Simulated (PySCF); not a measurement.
MP2 beside CCSD(T) along the halogens: bonds to Sr

MP2 and CCSD(T) in PySCF with def2-SVP on every atom (core potentials on Sr, I, At), for the lowest determinant that a PBE0 search found; no spin–orbit coupling.

```tsv
molecule	state (unpaired electrons)	MP2 Re (Å)	MP2 ωe (cm⁻¹)	MP2 De (eV)	CCSD(T) Re (Å)	CCSD(T) ωe (cm⁻¹)	CCSD(T) De (eV)
SrF	doublet (σ ↑)	2.118	523	5.23	2.120	523	4.84
SrCl	doublet (σ ↑)	2.619	315	3.97	2.622	314	3.75
SrI	doublet (σ ↑)	3.035	171	2.97	?	?	?
SrAt	doublet (σ ↑)	3.128	149	2.74	3.131	149	2.56
```

(1) Estimate the CCSD(T) values of SrI by adding the mean shift from MP2 to CCSD(T) of the other rows, and compare with the calculation.

(2) What are the mean differences of MP2 from CCSD(T) over the whole series?

In a basis of this size CCSD(T) is itself not converged; it tends to give bonds that are too long and too weak.

Correlated steps freeze the inner cores (1 to 5 orbitals); shallow outer-core shells are correlated. Correlated levels converge slowly with the basis: in double zeta they bind strong bonds too weakly, by up to about 1 eV, and carry superposition errors of some tenths. These are scalar-relativistic numbers at best; spin–orbit coupling would shift them, the dissociation energy most. States were picked by a PBE0 search and need not be the measured ground states.

Results:

(1) The mean shifts are +0.3 pm, -0 cm⁻¹ and -0.26 eV, which give 3.038 Å, 171 cm⁻¹ and 2.71 eV. CCSD(T)/def2-SVP gives Re = 3.040 Å, ωe = 170 cm⁻¹, De = 2.77 eV.

(2) Re -0.3 pm, ωe +0 cm⁻¹, De +0.25 eV.
